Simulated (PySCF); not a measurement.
This PySCF input asks for the NMR shieldings of SMILES BrC1=CCC=C[SiH2]1, C5H7BrSi; the geometry comes from GFN2-xTB.

```python
import basis_set_exchange as bse
import numpy as np
from pyscf import gto, dft
from pyscf.prop import nmr

atoms = """
Br    1.240111    3.150576    0.091100
C     0.514605    1.368783    0.038790
C    -0.798876    1.217352    0.112648
C    -1.522741   -0.090022    0.082861
C    -0.738237   -1.356512   -0.028785
C     0.580572   -1.486225   -0.111566
Si    1.758518   -0.033533   -0.109493
H    -1.454700    2.077487    0.201907
H    -2.140129   -0.150732    0.989360
H    -2.236676   -0.059603   -0.751425
H    -1.371655   -2.238853   -0.037760
H     0.990647   -2.484426   -0.184501
H     2.513692    0.104931   -1.359722
H     2.664192   -0.019695    1.044421
"""
names = dict.fromkeys(["Br", "C", "Si", "H"], "pcSseg-1")
basis = {el: gto.basis.parse(bse.get_basis(n, elements=[el], fmt="nwchem")) for el, n in names.items()}
mol = gto.M(atom=atoms, basis=basis, charge=0, verbose=0)
mf = dft.RKS(mol, xc="PBE0")
mf.grids.level = 2
mf.grids.alignment = dft.numint.BLKSIZE   # the property module wants whole blocks of grid points
mf.conv_tol = 1e-9
mf.kernel()

calc = nmr.RKS(mf)   # GIAO
C = mf.mo_coeff
Co = C[:, mf.mo_occ > 0]
resp = mf.gen_response(singlet=True, hermi=2)
def vind(x):   # induced exchange potential for any number of trial vectors
    d = np.einsum("pi,xij,qj->xpq", C, 2 * x.reshape(-1, C.shape[1], Co.shape[1]), Co, optimize=True)
    return np.einsum("xpq,pi,qj->xij", resp(d - d.transpose(0, 2, 1)), C, Co, optimize=True).ravel()
mo1, _ = nmr.rhf.solve_mo1(calc, with_cphf=vind)
sigma = calc.kernel(mo1)
for i, s in enumerate(sigma):   # ppm
    w = np.linalg.eigvalsh((s + s.T) / 2)
    print("%2d %-2s iso %8.1f  s11 %8.1f  s22 %8.1f  s33 %8.1f" % (i, mol.atom_pure_symbol(i), w.mean(), *w))
```

Question: What are the results?

Answer: 
```
 0 Br iso   1977.0  s11   1443.2  s22   1606.2  s33   2881.5
 1 C  iso     47.7  s11    -50.7  s22     65.4  s33    128.5
 2 C  iso     33.8  s11    -83.8  s22     48.3  s33    136.7
 3 C  iso    146.6  s11    123.0  s22    153.4  s33    163.5
 4 C  iso     32.8  s11    -92.7  s22     30.0  s33    161.0
 5 C  iso     61.8  s11    -46.7  s22     56.3  s33    175.7
 6 Si iso    418.6  s11    379.0  s22    429.9  s33    446.9
 7 H  iso     24.6  s11     20.9  s22     22.7  s33     30.2
 8 H  iso     28.4  s11     24.3  s22     27.2  s33     33.7
 9 H  iso     28.4  s11     24.4  s22     27.2  s33     33.7
10 H  iso     24.7  s11     22.4  s22     24.4  s33     27.3
11 H  iso     25.6  s11     24.1  s22     25.4  s33     27.3
12 H  iso     27.0  s11     23.6  s22     25.7  s33     31.7
13 H  iso     27.0  s11     23.6  s22     25.7  s33     31.7
```

These numbers come from an equivalent density-fitted implementation of the same equations, which agrees with the script to about 0.01 ppm for H and up to a few tenths of a ppm for heavy atoms, so last digits may differ.

Relativistic effects, spin–orbit coupling among them, are left out; they matter for Br and for the light atoms bonded to it.

Size and cost of the density-fitted run: 185 basis functions, 41 s wall time on 1 thread of an Arm Neoverse V1, shared host; peak memory 0.98 GiB.
